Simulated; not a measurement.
Initial-state core-level shifts of the radon ion Rn3+ when its valence configuration changes from [Hg] 6p3. Method: Dirac Kohn-Sham, PBE, spin-unpolarised, spherical densities, point nucleus; open shells are shared between the two j in proportion to 2j + 1; computed with a radial shooting solver on a logarithmic mesh with Libxc functionals. Shifts are changes of the shell-averaged eigenvalues in eV (positive: less bound).

valence                          1s       3p       4p       5s
[Xe] 4f12 5d10 6s2 6p5      -49.209  -58.044  -47.576  -24.137
[Xe] 4f13 5d10 6s2 6p4      -24.256  -28.600  -23.581  -12.034
[Xe] 4f14 5d10 6s1.5 6p3.5   -0.897   -0.876   -0.874   -0.852
[Xe] 4f13.5 5d10 6s2 6p3.5  -12.040  -14.193  -11.737   -6.008
[Xe] 4f14 5d9 6s2 6p4        -7.533   -7.668   -7.431   -6.634
[Xe] 4f14 5d10 6s1 6p4       -1.785   -1.744   -1.741   -1.696
[Xe] 4f14 5d9 6s1 6p5        -9.274   -9.370   -9.128   -8.278
[Xe] 4f14 5d9.5 6s2 6p3.5    -3.759   -3.826   -3.711   -3.323
[Xe] 4f13 5d9 6s2 6p5       -31.982  -36.465  -31.160  -18.708

Timing: 10 timed runs behind this took 0.18 s of wall time each, on one thread (processor not recorded).
